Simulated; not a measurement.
Results of a calculation; reference values are marked as such.
Species: neutral fermium. Configuration: [Xe] 4f14 5d10 5f12 6s1 6p6 7s2 6d1 (not the ground configuration).

Level of theory: Dirac Kohn-Sham, revPBE, spin-unpolarised, spherical densities, finite nucleus; open shells are shared between the two j in proportion to 2j + 1; Fermi nuclear charge, rms radius 5.89 fm (estimated from 0.836 A^(1/3) + 0.57 fm) (a radial shooting solver on a logarithmic mesh with Libxc functionals).

Energy parts (eV):
part                       energy
total                  -949121.55
kinetic                1221466.39
electron-nucleus      -2504835.42
Hartree                 349520.66
exchange-correlation    -15273.18

Orbitals (lengths in bohr, moments of r in powers of bohr; r(max) is where P^2 peaks):
orbital     occ.  eigenvalue (eV)      <r^2>      <r>    r(max)   <1/r>  small-component weight
1s1/2          2        -142145.0  0.0002052  0.01201  0.006922   143.4                1.55e-01
2s1/2          2        -27431.02   0.002977  0.04948   0.04254   37.03                3.72e-02
2p1/2          2        -26569.87   0.002004  0.03950   0.02952   37.10                3.75e-02
2p3/2          4        -20723.84   0.003160  0.05089   0.03955   25.12                3.05e-02
3s1/2          2        -7105.369    0.01934   0.1294    0.1207   13.32                1.29e-02
3p1/2          2        -6702.037    0.01719   0.1208    0.1110   13.26                1.29e-02
3p3/2          4        -5325.881    0.02321   0.1412    0.1307   10.07                1.09e-02
3d3/2          4        -4690.436    0.01722   0.1211   0.09983   9.977                1.07e-02
3d5/2          6        -4425.987    0.01880   0.1270    0.1049   9.396                1.03e-02
4s1/2          2        -1896.553    0.08817   0.2792    0.2676   5.717                4.85e-03
4p1/2          2        -1708.088    0.08689   0.2760    0.2626   5.613                4.75e-03
4p3/2          4        -1334.552     0.1125   0.3147    0.2998   4.525                3.96e-03
4d3/2          4        -1036.805     0.1095   0.3084    0.2864   4.352                3.74e-03
4d5/2          6        -970.4734     0.1173   0.3195    0.2967   4.147                3.55e-03
4f5/2          6        -578.1092     0.1061   0.3022    0.2476   3.908                3.21e-03
4f7/2          8        -559.6880     0.1097   0.3075    0.2520   3.832                3.13e-03
5s1/2          2        -437.8409     0.3606   0.5677    0.5445   2.594                1.68e-03
5p1/2          2        -359.8444     0.3839   0.5845    0.5552   2.484                1.58e-03
5p3/2          4        -263.2733     0.4979   0.6659    0.6293   2.066                1.28e-03
5d3/2          4        -149.0100     0.6018   0.7279    0.6660   1.847                1.06e-03
5d5/2          6        -134.7217     0.6487   0.7557    0.6891   1.765                9.91e-04
5f5/2    5.14286         -10.1216      1.409    1.072    0.8157   1.249                5.35e-04
5f7/2    6.85714          -8.0987      1.526    1.110    0.8330   1.209                5.06e-04
6s1/2          1         -63.3880      1.741    1.248     1.140   1.082                4.10e-04
6p1/2          2         -39.9686      2.163    1.386     1.233  0.9622                3.30e-04
6p3/2          4         -24.7764      3.114    1.660     1.447  0.7786                2.28e-04
6d3/2        0.4          -2.0211      11.30    3.013     2.061  0.4422                7.04e-05
6d5/2        0.6          -1.4005      14.57    3.394     2.235  0.3961                5.59e-05
7s1/2          2          -4.8157      14.99    3.630     3.060  0.3461                4.32e-05

The highest occupied level is 6d5/2 at -1.401 eV. The density falls to 0.001 e/bohr^3 at r = 5.09 bohr. The electron density at the nucleus is 1.218e+07 e/bohr^3. Summed over all electrons, <r^2> = 93.09 bohr^2, which gives a Langevin (diamagnetic) susceptibility term of -73.7 x 10^-6 cm^3/mol.

Timing: the calculation behind this took 0.24 s of wall time on one thread (processor not recorded).
